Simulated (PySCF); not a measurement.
# Ionisation energy of Hs⁸⁸⁺ by level of theory

Hs⁸⁸⁺ [Ar] 3d2 (3F) → Hs⁸⁹⁺ [Ar] 3d1 (2D), as a difference of total energies. All numbers are calculated (PySCF 2.14, the spin-free X2C one-electron Hamiltonian (Gaussian nucleus), in an even-tempered Gaussian basis (16 s from 36 bohr⁻², ratio 2.5; 13 p from 46 bohr⁻², ratio 2.5; 7 d from 46 bohr⁻², ratio 2.5; 4 f from 160 bohr⁻², ratio 2.7; 3 g from 240 bohr⁻², ratio 2.7)). Correlated levels: outer shells: [Ne] frozen; virtual orbitals above 40 to 60 times the deepest correlated orbital energy dropped. The calculations carry no spin-orbit coupling.

```csv
method,ionisation energy (eV)
UHF,13126.0
LDA,13120.6
PBE,13123.7
PBE0,13124.7
r2SCAN,13127.8
B2PLYP,13125.7
TPSSh,13124.2
MP2 (outer shells),13125.8
SCS-MP2 (outer shells),13125.7
```

Spin-orbit coupling is strong in these open shells (close to jj coupling). The scalar numbers leave it out and a first-order estimate fails, so it can dominate the gap to the real levels.

Breit and QED terms and the two-electron picture change are absent.

For comparison: 13400 ± 300 eV (theoretical estimate listed by NIST; NIST Atomic Spectra Database, ionization energies).
